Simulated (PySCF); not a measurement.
Labels have come off several samples. The candidates:

A. `InChI=1S/C5H7NO2/c6-5(7)4-1-2-8-3-4/h1-2,4H,3H2,(H2,6,7)/t4-/m1/s1`
B. `N#Cc1ncc(C2CC2)nn1`
C. SMILES Cc1pcnn1C
D. SMILES OC([C@H](C=C)O[SiH2]C#N)=O

Spectrum 1. ¹³C{¹H} NMR (computed): δ 176.8 (C), 164.9 (CH), 40.1 (CH3), 17.4 (CH3).

Spectrum 2. ¹³C{¹H} NMR (computed): δ 171.9 (C), 156.4 (CH), 101.1 (CH), 72.4 (CH2), 51.3 (CH).

Spectrum 3. ¹³C{¹H} NMR (computed): δ 171.4 (C), 151.3 (CH), 150.3 (C), 121.2 (C), 19.8 (CH2), 17.9 (CH).

Spectrum 4. ¹³C{¹H} NMR (computed): δ 182.3 (C), 139.6 (CH), 127.8 (C), 125.0 (CH2), 75.9 (CH).

- NMR shieldings at PBE0/pcSseg-1/GIAO
- coordinates at the GFN2-xTB level
- program: PySCF 2.14.0 with density-fitted response routines
- single conformer, isolated molecule, rapidly exchanging positions averaged, non-relativistic Hamiltonian

δ = σ(ref) − σ, references computed at the same level: TMS for ¹³C (186.93 ppm). Splittings of carbon signals by F and P are missing where no couplings were computed. Acid and N–H amide carbonyl carbons lie up to 10 ppm further downfield in solution (hydrogen bonding). Shifts are as computed. Against solution values, carbons near 30 ppm lie about +3 ppm off and those near 130 ppm about +5 ppm. Of 1211 compounds with measured shifts, 218 miss one by over three times the rms of a fit or turn the order of signals round; such compounds aren't used in these exercises. Groups on amide-type nitrogens are kept apart (slow C–N rotation).

Q: Match each spectrum to its structure.

A: 1–C, 2–A, 3–B, 4–D.

- Spectrum 1 (C): 4 ¹³C signals; δC 164.9 is an aromatic CH next to a ring nitrogen; δC 40.1 is a methyl carbon bonded to N.
- Spectrum 2 (A): 5 ¹³C signals; δC 171.9 is an amide carbonyl carbon; δC 156.4 is an alkene carbon bearing oxygen.
- Spectrum 3 (B): 6 ¹³C signals; δC 151.3 is an aromatic CH next to a ring nitrogen; δC 121.2 is a nitrile carbon.
- Spectrum 4 (D): 5 ¹³C signals; δC 182.3 is a carboxylic acid carbon; δC 139.6 is an alkene CH.

Cost: 4 timed runs behind this (PBE0/pcSseg-1 NMR shielding; inputs of 14 to 17 atoms) took 16 s to 1.7 min of wall time each, on one thread of Arm Neoverse N1 or Arm Neoverse V1 (where recorded). Some hosts were shared with other jobs, which can slow a run.
